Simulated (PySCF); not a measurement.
Choosing a molecule for a target property.

All species are isolated and taken at one optimised geometry, non-relativistic unless stated. Electronic properties by PySCF.

The conformers computed, where there is a choice (atom-mapped SMILES and torsion angles):
- `[CH3:1][CH2:2][C:3]1=[C:4]([CH3:5])[CH2:6]1`: C1–C2–C3–C4 0°
- `[CH3:1]/[N:2]=[CH:3]/[c:4]1[n:5][c:6]([F:7])[n:8][s:9]1`: N2–C3–C4–N5 180°
- `[CH:1]#[C:2][C@@H:3]([CH3:4])[CH2:5][CH3:6]`: C2–C3–C5–C6 64°
- `[CH2:1]=[C:2]=[CH:3][CH2:4][CH2:5][CH3:6]`: C2–C3–C4–C5 112°, C3–C4–C5–C6 179°
- `[CH2:1]=[C:2]=[CH:3][C:4](=[CH2:5])[CH3:6]`: C2–C3–C4–C5 180°
- `[CH:1]#[C:2]/[CH:3]=[CH:4]\[CH2:5][CH3:6]`: C3–C4–C5–C6 122°

Task: Wanted: HOMO–LUMO gap between 5.2 eV and 6.6 eV (PBE0/def2-SVPD) and lowest triplet excitation (Tamm–Dancoff) below 3 eV (TDA PBE0/def2-SVPD), at GFN2-xTB geometries. Which candidate meets both?
A. `C=CC#CCC`
B. `C=C=C=C(C)C`
C. `CCC1=C(C)C1`
D. `C/N=C/c1nc(F)ns1`
E. `CC[C@H](C)C#C`
F. `C(CC)C=C=C`

Result: B. Computed values:
```
         species  HOMO–LUMO gap  lowest triplet excitation (Tamm–Dancoff)
C/N=C/c1nc(F)ns1        5.02 eV                                   2.86 eV
     C=C=C=C(C)C        5.29 eV                                   2.68 eV
        C=CC#CCC        6.08 eV                                   3.39 eV
     CCC1=C(C)C1        7.14 eV                                   4.25 eV
      C(CC)C=C=C        7.54 eV                                   4.60 eV
   CC[C@H](C)C#C        8.38 eV                                   5.47 eV
```

Task: Wanted: electronic spatial extent ⟨r²⟩ about the centre of nuclear charge below 700 bohr² (PBE0/def2-SVPD) and static isotropic polarisability below 88 au (PBE0/def2-SVPD), at GFN2-xTB geometries. Which candidate meets both?
A. `C/N=C/c1nc(F)ns1`
B. `C(C=C)#CCC`
C. `CCC1=C(C)C1`
D. `C=C=C=C(C)C`
E. `C=C=CC(=C)C`

Result: E. Computed values:
| species | electronic spatial extent ⟨r²⟩ about the centre of nuclear charge | static isotropic polarisability |
| --- | --- | --- |
| C=C=CC(=C)C | 692 bohr² | 79.6 au |
| CCC1=C(C)C1 | 728 bohr² | 71.9 au |
| C=C=C=C(C)C | 793 bohr² | 86.5 au |
| C(C=C)#CCC | 898 bohr² | 76.8 au |
| C/N=C/c1nc(F)ns1 | 1593 bohr² | 90.2 au |

Task: Wanted: smallest rotational constant between 1.75 GHz and 1.86 GHz (GFN2-xTB) and lowest singlet excitation above 4 eV (TDDFT PBE0/def2-SVPD), at GFN2-xTB geometries. Which candidate meets both?
A. `C=C=CC(=C)C`
B. `C=C=C=C(C)C`
C. `C#C[C@@H](C)CC`
D. `C/N=C/C1=NC(F)=NS1`
E. `C(CC)#CC=C`
F. `C#C/C=C\CC`

Result: A. Computed values:
```csv
species,smallest rotational constant,lowest singlet excitation
C/N=C/C1=NC(F)=NS1,0.660 GHz,3.78 eV
C(CC)#CC=C,1.331 GHz,5.16 eV
C=C=C=C(C)C,1.547 GHz,4.32 eV
C#C/C=C\CC,1.709 GHz,5.49 eV
C=C=CC(=C)C,1.799 GHz,5.28 eV
C#C[C@@H](C)CC,1.922 GHz,6.72 eV
```

Time and hardware: 8 timed runs behind this (TDDFT PBE0/def2-SVPD; inputs of 13 to 16 atoms) took 21 to 62 s of wall time each (median 36 s), on one thread of various Arm Neoverse and Intel Xeon processors (where recorded). Some hosts were shared with other jobs.
